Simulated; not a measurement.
Reactions of `C=C[Si](O)(O)[SiH3]`.

Isolated molecules relaxed with PBE0-D4/def2-TZVP; ΔE leaves out vibrations. CCSD(T)/CBS adds triple-zeta CCSD(T) − MP2 to the extrapolated MP2 energy (def2 sets, frozen cores). This one scheme is used for every species. Elements past krypton have def2 core potentials. For Ga, Ge, Sn outer-core shells are correlated without core-valence functions, which leaves a few kJ/mol of doubt a bond. Scalar relativity is left out up to krypton. One conformer a species, not always the lowest.

Task: Order these by ΔE at CCSD(T)/CBS, lowest first. (An estimate is asked.)
A. `C=C[Si](O)(O)[SiH3]` + `B[NH][GeH3]` → `O[SiH](O)[SiH3]` + `B[N]([GeH3])C=C`
B. `C=C[Si](O)(O)[SiH3]` + `C[SiH2]O` → `C=CO[SiH2]C` + `O[SiH](O)[SiH3]`
C. `C=C[Si](O)(O)[SiH3]` + `C[CH2][SnH2][F]` → `C=C[Si](O)(O)F` + `C[CH2][SnH2][SiH3]`
D. `C=C[Si](O)(O)[SiH3]` + `CCBS` → `CCBS[SiH3]` + `C=C[SiH](O)O`
E. `C=C[Si](O)(O)[SiH3]` + `OC(F)F` → `FC(F)O[SiH3]` + `C=C[SiH](O)O`
F. `C=C[Si](O)(O)[SiH3]` + `[CH3][GaH][SH]` → `C=C[Si](O)(O)S` + `[CH3][GaH][SiH3]`

Result: C (-33.1 kcal/mol), E (-21.2 kcal/mol), D (-14.3 kcal/mol), F (+3.6 kcal/mol), A (+11.3 kcal/mol), B (+17.5 kcal/mol).

Largest T1 diagnostic: 0.013, for `B[N]([GeH3])C=C`.

Wall times of runs on species here: PBE0-D4/def2-TZVP vibrational analysis (12 runs), 39 s to 4.3 min each. They ran on 2 to 4 threads of various AMD EPYC, Arm Neoverse and Intel Xeon processors (where recorded), plus one NVIDIA H100 GPU for one of the runs. Some shared hosts and GPUs; development build.
